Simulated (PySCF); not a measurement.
F₂H₄InN, neutral, multiplicity 1. Atoms are numbered in the order given.

```xyz
8

In     0.3289    -0.2700     0.0000
H      1.0772    -1.8043     0.0000
F      0.2094     0.9027     1.5995
F      0.2094     0.9027    -1.5995
N     -1.9978    -0.1575     0.0000
H     -2.1679     0.4194    -0.8286
H     -2.6406    -0.9498     0.0000
H     -2.1679     0.4194     0.8286
```
Charge 0, spin multiplicity 1.

The structure is a stationary point at B3LYP-D3(BJ)/def2-SVP. The def2 effective core potentials stand for the cores of In; spin–orbit coupling is left out.

These are TDDFT-CAM-B3LYP/def2-SVPD run with PySCF 2.14.0 values and carry that method's errors.

Vertical excitations. Gas-phase values at a fixed geometry. State labels are in the subgroup Cs.

Computed lowest excited states:
| state | symmetry | energy (eV) | λ (nm) | f | main pairs |
|---|---|---|---|---|---|
| S1 | A' | 7.46 | 166 | 0.164 | HOMO→LUMO+1 50 %, HOMO→LUMO 32 %, HOMO−4→LUMO 8 % |
| S2 | A" | 7.56 | 164 | 0.017 | HOMO−1→LUMO 47 %, HOMO−1→LUMO+1 29 %, HOMO→LUMO+2 8 % |
| S3 | A" | 7.66 | 162 | 0.002 | HOMO−3→LUMO 53 %, HOMO−3→LUMO+1 29 % |
| S4 | A' | 7.68 | 161 | 0.066 | HOMO−2→LUMO 57 %, HOMO−2→LUMO+1 29 % |
| S5 | A' | 7.85 | 158 | 0.193 | HOMO→LUMO 42 %, HOMO→LUMO+1 40 %, HOMO→LUMO+3 6 % |
| S6 | A' | 8.28 | 150 | 0.052 | HOMO−2→LUMO+1 51 %, HOMO−2→LUMO 24 %, HOMO−6→LUMO 12 % |
| S7 | A" | 8.40 | 148 | 0.121 | HOMO→LUMO+2 30 %, HOMO−3→LUMO+1 25 %, HOMO−5→LUMO 16 %, HOMO−3→LUMO 9 % |
| S8 | A" | 8.44 | 147 | 0.003 | HOMO−1→LUMO+1 52 %, HOMO−1→LUMO 29 % |
| S9 | A' | 8.51 | 146 | 0.097 | HOMO−4→LUMO 27 %, HOMO−4→LUMO+1 20 %, HOMO−1→LUMO+2 18 %, HOMO→LUMO 14 % |
| S10 | A" | 8.62 | 144 | 0.012 | HOMO→LUMO+2 45 %, HOMO−5→LUMO+1 24 %, HOMO−5→LUMO 18 % |
| T1 | A' | 6.20 | 200 | 0 | HOMO→LUMO 49 %, HOMO→LUMO+1 30 % |
| T2 | A" | 7.13 | 174 | 0 | HOMO−1→LUMO 49 %, HOMO−1→LUMO+1 38 % |
| T3 | A' | 7.19 | 172 | 0 | HOMO−2→LUMO 35 %, HOMO→LUMO+1 29 %, HOMO→LUMO 10 %, HOMO→LUMO+3 7 % |
| T4 | A" | 7.29 | 170 | 0 | HOMO−3→LUMO 47 %, HOMO−3→LUMO+1 34 % |
Triplets are in the Tamm–Dancoff approximation, which puts them higher than full response would, so one can lie above its singlet here.
